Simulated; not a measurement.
The numbers below are computed, except where a source is named.
Og I, 118 electrons, occupied as [Rn] 5f14 6d10 7s2 7p6 (a chosen configuration; the ground configuration is not known). Code: a radial shooting solver on a logarithmic mesh with Libxc functionals. Model: scalar-relativistic Kohn-Sham, BP86, spin-polarised, spherical densities, finite nucleus; Fermi nuclear charge, rms radius 6.14 fm (estimated from 0.836 A^(1/3) + 0.57 fm).

X-ray form factor f0, the Fourier transform of the density (f0(0) = 118):

sin(theta)/lambda (1/angstrom),f0 (electrons)
0.05,116.279
0.1,111.868
0.15,106.250
0.2,100.510
0.25,95.077
0.3,90.021
0.4,80.920
0.5,73.042
0.6,66.296
0.8,55.603
1,47.601
1.25,40.176
1.5,34.743
2,26.964

Time and hardware: the calculation behind this needed 0.5 s of wall time on one thread (processor not recorded).
